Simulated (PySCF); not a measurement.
Structure problem from calculated spectra and properties.

Formula: C4H11F3OSi2.

* 13C NMR: chemical shifts (computed TMS as zero) by class: 134.9 (1 C), 80.6 (1 C), 28.4 (1 C), 12.1 (1 C) ppm [GIAO PBE0/pcSseg-1]
* Dipole: 1.92 D [PBE0/pcSseg-1]
* 1H NMR: chemical shifts (computed TMS as zero) by class: 5.59 (1 H), 5.30 (1 H), 3.47 (1 H), 3.46 (3 H), 1.74 (1 H), 1.71 (1 H), 1.13 (3 H) ppm [GIAO PBE0/pcSseg-1]
* NMR, other nuclei: isotropic shieldings of nuclei other than C and H, by class: 318 (1 O), 265 (3 F), 365 (1 Si), 469 (1 Si) ppm [GIAO PBE0/pcSseg-1]
* Rotational structure: rotational constants A, B, C: 1.345, 0.574, 0.460 GHz [GFN2-xTB]

The electronic properties come from PySCF, for the isolated species, density fitting. Levels stand in brackets. Isolated species at its GFN2-xTB geometry (one conformer only). Each NMR value is the plain mean over a class of atoms that symmetry, rotation or inversion makes alike.

Task: What is the compound? Reason from the data.

Result: Numbering: `[CH3:1][CH2:2][C@H:3]([O:4][SiH2:5][SiH3:6])[C:7]([F:8])([F:9])[F:10]`. Its formula, C4H11F3OSi2, gives 0 degrees of unsaturation, so no ring and no π bond. 4 carbons fall into 4 classes; from least to most shielded: CF3 carbon [C7] (134.9 ppm), sp3 carbon bound to oxygen [C3] (80.6 ppm), chain CH2 carbon [C2] (28.4 ppm), methyl carbon [C1] (12.1 ppm). Hydrogen classes from least to most shielded: 1 H on an oxygen-bound silicon, Si5 (5.59 ppm), 1 H on an oxygen-bound silicon, Si5 (5.30 ppm), 1 H on an sp3 carbon bound to oxygen, C3 (3.47 ppm), 3 H on an SiH3 silicon, Si6 (3.46 ppm), 1 H on a chain CH2 carbon, C2 (1.74 ppm), 1 H on a chain CH2 carbon, C2 (1.71 ppm), 3 H on a methyl carbon, C1 (1.13 ppm, a mean of values up to 0.7 ppm apart in this geometry). The other shieldings belong to: 318 ppm, silyl ether oxygen [O4]; 265 ppm, fluorine of a CF3 group [F8/F9/F10]; 365 ppm, oxygen-bound silicon [Si5]; 469 ppm, SiH3 silicon [Si6]. The optimised geometry has point group C1 and is an asymmetric top. Structure: `C([C@@H](C(F)(F)F)O[SiH2][SiH3])C`. Computed isomers that give other values at the same levels: `COC[SiH2][SiH2]CC(F)(F)F` (13C chemical shifts (computed TMS as zero) by class: 138.2 (1 C), 64.6 (1 C), 62.0 (1 C), 22.0 (1 C) ppm); `CC(C)(O[SiH2][SiH3])C(F)(F)F` (13C chemical shifts (computed TMS as zero) by class: 135.3 (1 C), 76.3 (1 C), 24.8 (2 C) ppm); `C[Si](C)(C)O[SiH2]C(F)(F)F` (13C chemical shifts (computed TMS as zero) by class: 138.6 (1 C), 2.4 (3 C) ppm). The assignments are read from this structure; whether some other isomer fits the data as well wasn't checked. The mirror image fits equally.

The values belong to the conformer `[CH3:1][CH2:2][C@H:3]([O:4][SiH2:5][SiH3:6])[C:7]([F:8])([F:9])[F:10]`: C1–C2–C3–O4 -64°, C2–C3–O4–Si5 158°, C3–O4–Si5–Si6 -165°, C2–C3–C7–F8 65°.

Run times: 4 timed runs behind this (PBE0/pcSseg-1 NMR shielding; inputs of 21 atoms) took 58 s to 2.5 min of wall time each, on one thread of various AMD EPYC and Arm Neoverse processors. The hosts were shared, so the times are rough.
